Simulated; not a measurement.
**Which is lower?**

The two ends of one reaction step of CH$_{10}$OSi$_{2}$, closed shell (PBE0-D4/def2-TZVP).

A:

| atom | x (Å) | y (Å) | z (Å) |
| --- | --- | --- | --- |
| Si1 | -0.8833 | 0.5465 | 0.6537 |
| O2 | 0.6472 | -2.0699 | -0.4508 |
| H3 | -1.7677 | 1.6933 | 1.0170 |
| H4 | -1.7046 | -0.6873 | 0.8153 |
| C5 | 0.6062 | 0.5043 | 1.7886 |
| H6 | 1.1731 | -2.1173 | -1.2531 |
| Si7 | -0.2685 | 0.7629 | -1.6001 |
| H8 | -0.1569 | -2.5577 | -0.6455 |
| H9 | 0.2951 | 0.4200 | 2.8323 |
| H10 | 1.2301 | -0.3548 | 1.5371 |
| H11 | 1.2020 | 1.4136 | 1.6833 |
| H12 | 1.2030 | 0.6043 | -1.7753 |
| H13 | -0.9417 | -0.2580 | -2.4528 |
| H14 | -0.6339 | 2.1000 | -2.1497 |

B:

| atom | x (Å) | y (Å) | z (Å) |
| --- | --- | --- | --- |
| Si1 | -0.8498 | -0.7502 | 1.0618 |
| O2 | -0.3895 | -2.1619 | 0.3394 |
| H3 | -1.5246 | 0.0252 | -0.0093 |
| H4 | -1.8277 | -1.0207 | 2.1557 |
| C5 | 0.5890 | 0.2060 | 1.7570 |
| H6 | 0.8367 | -0.2193 | -1.8876 |
| Si7 | 0.2809 | 1.0643 | -2.3838 |
| H8 | -0.0698 | -2.8672 | 0.9023 |
| H9 | 0.2440 | 1.1579 | 2.1712 |
| H10 | 1.0844 | -0.3465 | 2.5598 |
| H11 | 1.3281 | 0.4205 | 0.9819 |
| H12 | 1.1062 | 1.5561 | -3.5174 |
| H13 | -1.1169 | 0.8657 | -2.8402 |
| H14 | 0.3089 | 2.0701 | -1.2908 |

Basis: def2-TZVPP; cores frozen in the correlated methods. B3LYP uses VWN-RPA correlation.

Q: Which structure is lower at CCSD(T), and by how much? (Judge from chemistry; the value comes from the calculation.)

A: The calculation gives: B, by 0.875 eV (electronic energy, against the other). By their contacts, A is a complex of CH₈Si₂ ([CH3][SiH2][SiH3]) + H₂O and B is a complex of CH₆OSi ([CH3][SiH2][OH]) + SiH₄.

All methods give the same order:

```tsv
method	E(B) − E(A) (eV)
SPW92	-0.645
PBE-D4	-0.644
BLYP-D4	-0.837
r2SCAN-D4	-0.816
B97M-V	-0.821
PBE0-D4	-0.709
B3LYP-D4	-0.879
r2SCAN0-D4	-0.839
BHLYP-D4	-0.960
CAM-B3LYP-D4	-0.950
wB97X-V	-0.858
wB97M-V	-0.893
B2PLYP	-0.944
PBE-QIDH	-0.833
RPA on PBE	-0.903
HF	-1.163
MP2	-0.935
CCSD	-0.913
CCSD(T)	-0.875
```

T1 diagnostic: at most 0.011.

Labels in which every atom is bracketed show which atoms are joined, not bond orders.

For scale, one of the runs: CCSD(T)/def2-TZVPP, 286 basis functions, launched by `dft run in.yaml --threads 8 --pin off --events-out ev --progress --plain --max-ram 19148MiB`. Time: 60 s of wall clock on 8 CPU threads of an Intel Xeon Platinum 8259CL; the host was shared. Peak host memory: 8.2 GiB.
